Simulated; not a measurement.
All-electron atom: Ga in [Ar] 3d10 4s2 4p1. Calculated with a radial shooting solver on a logarithmic mesh with Libxc functionals: Dirac Kohn-Sham, PBE, spin-unpolarised, spherical densities, finite nucleus; open shells fill j = l - 1/2 first; Fermi nuclear charge, rms radius 3.9973 fm.

Normalised radial functions P(r) = r R(r) (large component), r in bohr:

r,3p1/2
0.006666,0.0170
0.01019,0.0351
0.01569,0.0727
0.02398,0.1437
0.03664,0.2679
0.05598,0.4515
0.08555,0.6437
0.1318,0.6729
0.2014,0.2835
0.3077,-0.5376
0.4702,-1.2379
0.7184,-1.1792
1.107,-0.5806
1.691,-0.1433
2.584,-0.0142
3.948,-0.0004
6.033,0.0000
9.294,0.0000

3p1/2: eigenvalue -101.20 eV, 1 radial node at r = 0.237 bohr, <r> = 0.672 bohr, 90 % of the charge inside 1.04 bohr.

Cost: the calculation behind this took 0.13 s on one thread (processor not recorded).
